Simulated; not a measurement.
Consider the β-hydride elimination: `COBO` → `BO` + `C=O`.

Isolated molecules relaxed with PBE0-D4/def2-TZVP; ΔE leaves out vibrations. CCSD(T)/CBS adds triple-zeta CCSD(T) − MP2 to the extrapolated MP2 energy (def2 sets, frozen cores). This one scheme is used for every species. DFT in def2-TZVPP. One conformer a species, not always the lowest.

**Question.** Is it downhill or uphill in electronic energy at CCSD(T)/CBS, and by how much? (Estimate.)

**Answer.** Computed: Uphill: ΔE = +2.57 eV.

**Question.** What do these levels give: PBE-D4, revPBE, CAM-B3LYP, MP2/def2-TZVPP, HF/CBS(def2), CCSD/CBS(def2)? (Estimate.)

**Answer.** Computed: PBE-D4 2.56, revPBE 2.26, CAM-B3LYP 2.60, MP2/def2-TZVPP 2.59, HF/CBS(def2) 2.37, CCSD/CBS(def2) 2.58 eV.

**Question.** What do rigid-rotor, harmonic-oscillator terms from PBE0-D4/def2-TZVP frequencies (298.15 K, 1 bar) make of the CCSD(T)/CBS value? (Best estimate.)

**Answer.** The program gave: ΔZPE = -0.24 eV, ΔH = +2.38 eV, ΔS = 154 J/(mol·K), ΔG = +1.90 eV.

Largest T1 diagnostic among the species: 0.015.

From r2SCAN to r2SCAN0 (25 % exact exchange), in def2-TZVPP and without D4, ΔE moves by +0.10 eV. At CCSD(T), def2-SVP lies −0.09 eV from the extrapolated value and def2-TZVPP −0.05 eV. The D4 term adds +0.09 eV with B3LYP and +0.05 eV with PBE0; it sums over pairs of atoms, weighted by their polarisabilities, and B3LYP, whose exchange is more repulsive, gets the larger term.

B3LYP here is the variant with VWN-RPA as its local correlation; programs differ in this.

Wall times of runs on species here (4 to 9 atoms): CCSD(T)/def2-SVP single point (3 runs), 0.3 to 2.4 s each; PBE0-D4/def2-TZVPP single point (3 runs), 0.35 to 1.9 s each; PBE-D4/def2-TZVPP single point (3 runs), 0.4 to 1.9 s each; CCSD(T)/def2-TZVPP single point (3 runs), 1 to 45 s each; PBE0-D4/def2-TZVP relaxation (3 runs), 3.9 to 14 s each; PBE0-D4/def2-TZVP vibrational analysis (3 runs), 4 to 74 s each. They ran on 2 threads (processor not recorded). The program was a development build.
